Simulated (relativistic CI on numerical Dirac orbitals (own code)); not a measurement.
**Sensitivity of the levels of Rg⁴²⁺ to α and to the nuclear radius**

These numbers are calculated, not measured: Dirac-Coulomb-Breit CI, KLI orbitals optimised for each configuration, derivatives by finite differences, unscaled Slater integrals, QED left out (own radial code, finite nucleus).

Configuration list (outside the closed core [Kr] 4d10 4f14): 5s2.5p6.5d, 5s2.5p6.5f, 5s2.5p5.5d2, 5s2.5p5.5d.5f, 5s2.5p6.6s, 5s.5p6.5d2, 5s2.5p6.6p. Double excitations out of closed p, d and f shells are left out; levels of such configurations are missing from the list, as are those of other unlisted configurations, and high levels can miss mixing partners.

With x = (α/α₀)² − 1 an excitation energy changes as ω = ω₀ + qx; K = 2q/ω₀ is the relative enhancement. Terms are leading LS components, so labels can repeat. The field-shift factor is F = δν/δ⟨r²⟩ for the transition from the lowest level.

Lowest level 5s2.5p6.5d 2D_3/2.

```csv
Level,ω₀ (cm⁻¹),q (cm⁻¹),K,F (GHz/fm²)
5s2.5p6.5d 2D_5/2,319106,326500,2.05,114
5s2.5p5.5d2 4D°_3/2,1297139,89850,0.139,247
5s2.5p5.5d2 4D°_1/2,1308551,103300,0.158,252
5s2.5p5.5d2 4F°_5/2,1325011,94180,0.142,250
5s2.5p5.5d2 2G°_7/2,1334876,88720,0.133,249
5s2.5p5.5d2 2P°_3/2,1391285,97370,0.14,255
5s2.5p5.5d2 4D°_5/2,1595255,413800,0.519,360
5s2.5p5.5d2 4G°_9/2,1619760,414400,0.512,362
5s2.5p5.5d2 4F°_7/2,1624601,418000,0.515,364
5s2.5p5.5d2 4D°_3/2,1638176,420600,0.514,361
5s2.5p5.5d2 4P°_5/2,1641116,418700,0.51,363
5s2.5p5.5d2 2H°_11/2,1651670,415400,0.503,366
5s2.5p5.5d2 2G°_7/2,1654763,414500,0.501,364
5s2.5p5.5d2 2S°_1/2,1667672,416400,0.499,361
5s2.5p5.5d2 2F°_7/2,1686725,417500,0.495,368
5s2.5p5.5d2 4D°_5/2,1689720,415100,0.491,367
5s2.5p5.5d2 4S°_3/2,1697897,417800,0.492,368
5s2.5p5.5d2 2G°_9/2,1705875,416100,0.488,369
5s2.5p5.5d2 2F°_5/2,1764639,401400,0.455,367
5s2.5p5.5d2 2D°_3/2,1804467,441700,0.49,305
5s2.5p5.5d2 2P°_1/2,1845194,416100,0.451,345
5s2.5p5.5d2 4G°_11/2,1937662,737500,0.761,477
5s2.5p5.5d2 2D°_5/2,1955194,740900,0.758,476
```

At this charge energies of transitions that change n are usually good to better than 1 %, and those within a shell (Δn = 0) to a few per cent.
